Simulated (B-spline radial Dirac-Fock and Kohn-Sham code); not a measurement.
## K-line shifts caused by a second vacancy in Cm⁶¹⁺

System: Cm⁶¹⁺, [Ar] 3d10 4s2 4p5.

The computed values come from a radial B-spline solver: Dirac-Fock ΔSCF + Breit + QED. Each two-hole energy is an average over J within one jj subconfiguration, not an observable level; in light atoms, where LS coupling holds, the j-resolved values are not observed lines, and for a K spectator the Kα1 hypersatellite is nearly forbidden. Correlation energy is missing from these numbers.

Lines without a spectator: Kα2 (K-L2) 104600.2 eV, Kβ3 (K-M2) 122471.7 eV. Shifts in eV with one spectator hole (a dash: not computed, or left out as unreliable):

| spectator hole | Kα2 | Kβ3 |
| --- | --- | --- |
| K (1s) | +1516.7 | +1998.9 |
| L2 (2p1/2) | +221.4 | – |
| M2 (3p1/2) | – | +104.6 |
| M4 (3d3/2) | +7.11 | – |
| M5 (3d5/2) | +0.25 | – |
